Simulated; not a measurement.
The numbers below are computed, except where a source is named.
Species: the magnesium ion Mg3.25+. Configuration: [He] 2s2 2p(up 2.75, down 2) (fractional occupations, a model configuration).

Level of theory: non-relativistic Kohn-Sham, TPSS, spin-polarised, spherical densities, point nucleus; meta-GGA in the generalised Kohn-Sham scheme (a radial shooting solver on a logarithmic mesh with Libxc functionals).

Energy parts (eV):
part                      energy
total                  -5315.967
kinetic                 5308.180
electron-nucleus      -12231.393
Hartree                 2011.960
exchange-correlation    -404.714

Orbitals (lengths in bohr, moments of r in powers of bohr; r(max) is where P^2 peaks):
| orbital | occ. | eigenvalue (eV) | <1/r> | r(max) | <r^4> | <r^2> |
|---|---|---|---|---|---|---|
| 1s up | 1 | -1331.098 | 11.59 | 0.08541 | 0.001372 | 0.02301 |
| 1s down | 1 | -1330.013 | 11.60 | 0.08540 | 0.001367 | 0.02297 |
| 2s up | 1 | -138.5370 | 2.196 | 0.5338 | 0.5024 | 0.5251 |
| 2s down | 1 | -136.3433 | 2.183 | 0.5354 | 0.5143 | 0.5305 |
| 2p up | 2.75 | -105.5029 | 2.087 | 0.4588 | 0.5358 | 0.4975 |
| 2p down | 2 | -103.1552 | 2.073 | 0.4610 | 0.5582 | 0.5066 |

The highest occupied level is 2p down at -103.16 eV. Virial ratio -V/T = 2.00147. Summed over all electrons, <r^2> = 3.483 bohr^2, which gives a Langevin (diamagnetic) susceptibility term of -2.76 x 10^-6 cm^3/mol. The spin density at the nucleus is 0.0600 e/bohr^3 (1s -0.4093, 2s 0.4693), a Fermi contact field of 3.15 T. Spin moment in Bohr magnetons: 0.75. The density falls to 0.001 e/bohr^3 at r = 2.00 bohr.

Cost: the calculation behind this took 0.24 s of wall time on one thread (processor not recorded).
